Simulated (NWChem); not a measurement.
System: C4H5FO; SMILES CC1=C(F)OC1

Input file for NWChem:

```
start job
memory heap 200 mb stack 900 mb global 1100 mb
geometry units angstroms noautosym nocenter noautoz
  C      0.912958    -1.918550    -0.003817
  C      0.075083    -0.700645    -0.014081
  C      0.197415     0.625189    -0.154801
  F      1.136376     1.504455    -0.355544
  O     -1.082536     1.040983    -0.033851
  C     -1.395065    -0.380109     0.139693
  H      0.844558    -2.460486     0.954584
  H      1.969107    -1.656665    -0.160795
  H      0.624978    -2.626331    -0.799443
  H     -1.846144    -0.543504     1.130440
  H     -2.070717    -0.713134    -0.663014
end
basis spherical
  * library def2-svp
end
dft
  xc pbe0
  iterations 150
end
property
  efieldgrad
end
task dft property
```

Excerpt of the output:

```
             Northwest Computational Chemistry Package (NWChem) 7.3.0
             --------------------------------------------------------

                             Geometry "geometry" -> ""
                             -------------------------

 Output coordinates in angstroms (scale by  1.889725989 to convert to a.u.)

  No.       Tag          Charge          X              Y              Z
 ---- ---------------- ---------- -------------- -------------- --------------
    1 C                    6.0000     0.91295800    -1.91855000    -0.00381700
    2 C                    6.0000     0.07508300    -0.70064500    -0.01408100
    3 C                    6.0000     0.19741500     0.62518900    -0.15480100
    4 F                    9.0000     1.13637600     1.50445500    -0.35554400
    5 O                    8.0000    -1.08253600     1.04098300    -0.03385100
    6 C                    6.0000    -1.39506500    -0.38010900     0.13969300
    7 H                    1.0000     0.84455800    -2.46048600     0.95458400
    8 H                    1.0000     1.96910700    -1.65666500    -0.16079500
    9 H                    1.0000     0.62497800    -2.62633100    -0.79944300
   10 H                    1.0000    -1.84614400    -0.54350400     1.13044000
   11 H                    1.0000    -2.07071700    -0.71313400    -0.66301400

 Effective nuclear repulsion energy (a.u.)     233.7324169592

                              NWChem Property Module
                              ----------------------

  itol2e modified to match energy
  convergence criterion.

                                 NWChem DFT Module
                                 -----------------

 Summary of "ao basis" -> "ao basis" (spherical)
 ------------------------------------------------------------------------------
       Tag                 Description            Shells   Functions and Types
 ---------------- ------------------------------  ------  ---------------------
 C                          def2-svp                 6       14   3s2p1d
 F                          def2-svp                 6       14   3s2p1d
 O                          def2-svp                 6       14   3s2p1d
 H                          def2-svp                 3        5   2s1p

  itol2e modified to match energy
  convergence criterion.

            General Information
            -------------------
          SCF calculation type: DFT
          Wavefunction type:  closed shell.
          No. of atoms     :    11
          No. of electrons :    46
           Alpha electrons :    23
            Beta electrons :    23
          Charge           :     0
          Spin multiplicity:     1
          Use of symmetry is: off; symmetry adaption is: off
          Maximum number of iterations: 150
          AO basis - number of functions:   109
                     number of shells:    51
          Convergence on energy requested:  1.00D-07
          Convergence on density requested:  1.00D-05
          Convergence on gradient requested:  5.00D-04

              XC Information
              --------------
                         PBE0 Method XC Functional
                     Hartree-Fock (Exact) Exchange  0.250
          PerdewBurkeErnzerhof Exchange Functional  0.750
            Perdew 1991 LDA Correlation Functional  1.000 local
           PerdewBurkeErnz. Correlation Functional  1.000 non-local

             Grid Information
             ----------------
          Grid used for XC integration:  fine
          Radial quadrature: Mura-Knowles
          Angular quadrature: Lebedev.
          Tag              B.-S. Rad. Rad. Pts. Rad. Cut. Ang. Pts.
          ---              ---------- --------- --------- ---------
          C                   0.70       70          10.0       590
          F                   0.50       70          11.0       590
          O                   0.60       70          11.0       590
          H                   0.35       60          11.0       590
          Grid pruning is: on
          Number of quadrature shells:   720
          Spatial weights used:  Erf1

      Superposition of Atomic Density Guess
      -------------------------------------

 Sum of atomic energies:        -326.97930240

      Non-variational initial energy
      ------------------------------

 Total energy =    -330.522288
 1-e energy   =    -910.458962
 2-e energy   =     346.204257
 HOMO         =      -0.222814
 LUMO         =       0.103391

   convergence    iter        energy       DeltaE   RMS-Dens  Diis-err
 ---------------- ----- ----------------- --------- --------- ---------
 d= 0,ls=0.0,diis     1   -329.7268563401 -5.63D+02  1.12D-02  8.82D-01
 d= 0,ls=0.0,diis     2   -329.7070424906  1.98D-02  6.11D-03  1.23D+00
 d= 0,ls=0.0,diis     3   -329.8260898488 -1.19D-01  1.16D-03  2.48D-02
 d= 0,ls=0.0,diis     4   -329.8283195033 -2.23D-03  4.88D-04  3.36D-03
 d= 0,ls=0.0,diis     5   -329.8286900937 -3.71D-04  1.60D-04  4.94D-04
  Resetting Diis
 d= 0,ls=0.0,diis     6   -329.8287360008 -4.59D-05  5.54D-05  5.00D-05
 d= 0,ls=0.0,diis     7   -329.8287416184 -5.62D-06  2.39D-05  2.66D-06
 d= 0,ls=0.0,diis     8   -329.8287411786  4.40D-07  1.51D-05  7.31D-06
 d= 0,ls=0.0,diis     9   -329.8287418742 -6.96D-07  1.88D-06  5.65D-08
 d= 0,ls=0.0,diis    10   -329.8287418796 -5.39D-09  5.82D-07  4.71D-09

         Total DFT energy =     -329.828741879571
      One electron energy =     -913.971726887212
           Coulomb energy =      392.639370158013
    Exchange-Corr. energy =      -42.228802109609
 Nuclear repulsion energy =      233.732416959237

 Numeric. integr. density =       46.000001512592

                       DFT Final Molecular Orbital Analysis
                       ------------------------------------

 Vector   21  Occ=2.000000D+00  E=-3.616800D-01
              MO Center= -2.6D-01, -5.3D-01,  1.1D-02, r^2= 3.3D+00
   Bfn.  Coefficient  Atom+Function         Bfn.  Coefficient  Atom+Function
  ----- ------------  ---------------      ----- ------------  ---------------
    18      0.318551   2 C  px               74     -0.319443   6 C  px
     4     -0.255751   1 C  px               61     -0.233043   5 O  py
    90     -0.224847   8 H  s                77     -0.184965   6 C  px
    73     -0.175378   6 C  s                64     -0.173865   5 O  py
    75      0.157157   6 C  py               60      0.152179   5 O  px

[...]

          -----------------------
          Electric field gradient
          -----------------------

 1 a.u. = 0.324123 10**(16) esu/cm**3  ( or statvolts/cm**2 ) = 0.97174 10**(22) v/m**2

 ------------------------------------------------------------
   Atom      X         Y         Z
 ------------------------------------------------------------
    1 C    1.72524  -3.62553  -0.00721
 ------------------------------------------------------------

 Electric field gradient in molecular frame (a.u.)
         XX             YY             ZZ             XY             XZ             YZ
 ------------------------------------------------------------------------------------------
        0.004665      -0.027303       0.022638       0.046169      -0.002162      -0.001094

 Principal components (a.u.) and orientation
 of principal axis w.r.t. absolute frame                      Asymmetry parameter eta
 --------------------------------------------------------------------------------------
       -0.060178       0.037914       0.022264                       0.260059

       -0.580104       0.805096       0.123695
        0.814531       0.572549       0.093419
       -0.004389      -0.154946       0.987913

 ------------------------------------------------------------
   Atom      X         Y         Z
 ------------------------------------------------------------
    2 C    0.14189  -1.32403  -0.02661
 ------------------------------------------------------------

 Electric field gradient in molecular frame (a.u.)
         XX             YY             ZZ             XY             XZ             YZ
 ------------------------------------------------------------------------------------------
       -0.088634      -0.015231       0.103864      -0.016581       0.026247       0.013774

 Principal components (a.u.) and orientation
 of principal axis w.r.t. absolute frame                      Asymmetry parameter eta
 --------------------------------------------------------------------------------------
        0.108453      -0.096295      -0.012158                       0.775788

        0.123704       0.964819      -0.231994
        0.093433       0.221426       0.970691
        0.987911      -0.141754      -0.062754

 ------------------------------------------------------------
   Atom      X         Y         Z
 ------------------------------------------------------------
    3 C    0.37306   1.18144  -0.29253
 ------------------------------------------------------------

 Electric field gradient in molecular frame (a.u.)
         XX             YY             ZZ             XY             XZ             YZ
 ------------------------------------------------------------------------------------------
       -0.265351       0.134532       0.130819      -0.191773       0.069124       0.024704

 Principal components (a.u.) and orientation
 of principal axis w.r.t. absolute frame                      Asymmetry parameter eta
 --------------------------------------------------------------------------------------
       -0.353561       0.211750       0.141811                       0.197813

        0.917643      -0.377659       0.123714
        0.368122       0.925072       0.093424
       -0.149727      -0.040188       0.987910

 ------------------------------------------------------------
   Atom      X         Y         Z
 ------------------------------------------------------------
    4 F    2.14744   2.84301  -0.67188
 ------------------------------------------------------------

 Electric field gradient in molecular frame (a.u.)
         XX             YY             ZZ             XY             XZ             YZ
 ------------------------------------------------------------------------------------------
       -0.655489      -0.439182       1.094671      -1.958053       0.415599       0.398760

 Principal components (a.u.) and orientation
 of principal axis w.r.t. absolute frame                      Asymmetry parameter eta
 --------------------------------------------------------------------------------------
       -2.598200       1.413770       1.184430                       0.088269

        0.717563      -0.685419       0.123711
        0.679233       0.727951       0.093437
       -0.154099       0.016981       0.987909

 ------------------------------------------------------------
   Atom      X         Y         Z
 ------------------------------------------------------------
    5 O   -2.04570   1.96717  -0.06397
 ------------------------------------------------------------

 Electric field gradient in molecular frame (a.u.)
         XX             YY             ZZ             XY             XZ             YZ
 ------------------------------------------------------------------------------------------
       -1.007591      -0.582400       1.589991      -0.519933       0.383751       0.277603

 Principal components (a.u.) and orientation
 of principal axis w.r.t. absolute frame                      Asymmetry parameter eta
 --------------------------------------------------------------------------------------
        1.664301      -1.430888      -0.233413                       0.719507

        0.123706       0.819000      -0.560300
        0.093438       0.552514       0.828249
        0.987910      -0.154813      -0.008176

 ------------------------------------------------------------
   Atom      X         Y         Z
 ------------------------------------------------------------
    6 C   -2.63629  -0.71830   0.26398
 ------------------------------------------------------------

 Electric field gradient in molecular frame (a.u.)
         XX             YY             ZZ             XY             XZ             YZ
 ------------------------------------------------------------------------------------------
        0.173283      -0.383571       0.210289      -0.078192       0.013024       0.066711

 Principal components (a.u.) and orientation
 of principal axis w.r.t. absolute frame                      Asymmetry parameter eta
 --------------------------------------------------------------------------------------
       -0.401866       0.218229       0.183637                       0.086077

        0.136341       0.123704       0.982908
        0.984515       0.093439      -0.148323
       -0.110190       0.987910      -0.109049

 ------------------------------------------------------------
   Atom      X         Y         Z
 ------------------------------------------------------------
    7 H    1.59598  -4.64964   1.80390
 ------------------------------------------------------------

 Electric field gradient in molecular frame (a.u.)
         XX             YY             ZZ             XY             XZ             YZ
 ------------------------------------------------------------------------------------------
        0.145761       0.040766      -0.186527      -0.011813       0.025867       0.189466

 Principal components (a.u.) and orientation
 of principal axis w.r.t. absolute frame                      Asymmetry parameter eta
 --------------------------------------------------------------------------------------
       -0.295635       0.150291       0.145344                       0.016732

       -0.064052       0.670719       0.738941
       -0.491433       0.623257      -0.608313
        0.868557       0.402104      -0.289692

 ------------------------------------------------------------
   Atom      X         Y         Z
 ------------------------------------------------------------
    8 H    3.72107  -3.13064  -0.30386
 ------------------------------------------------------------

 Electric field gradient in molecular frame (a.u.)
         XX             YY             ZZ             XY             XZ             YZ
 ------------------------------------------------------------------------------------------
       -0.266535       0.121849       0.144686      -0.102257       0.062312       0.015840

 Principal components (a.u.) and orientation
 of principal axis w.r.t. absolute frame                      Asymmetry parameter eta
 --------------------------------------------------------------------------------------
       -0.301086       0.153984       0.147102                       0.022858

        0.960804       0.123671      -0.248114
        0.237650       0.093423       0.966848
       -0.142751       0.987916      -0.060371

 ------------------------------------------------------------
   Atom      X         Y         Z
 ------------------------------------------------------------
    9 H    1.18104  -4.96305  -1.51073
 ------------------------------------------------------------

 Electric field gradient in molecular frame (a.u.)
         XX             YY             ZZ             XY             XZ             YZ
 ------------------------------------------------------------------------------------------
        0.116276      -0.034878      -0.081399      -0.073024      -0.085312      -0.205582

 Principal components (a.u.) and orientation
 of principal axis w.r.t. absolute frame                      Asymmetry parameter eta
 --------------------------------------------------------------------------------------
       -0.295634       0.150290       0.145344                       0.016732

        0.262978       0.537542       0.801181
        0.641678       0.522674      -0.561304
        0.720481      -0.661711       0.207477

[...]
```

Level: PBE0/def2-SVP. Coordinates come from a PBE0/def2-SVP optimisation. NWChem prints the field gradient with the sign opposite to the second derivative of the potential.
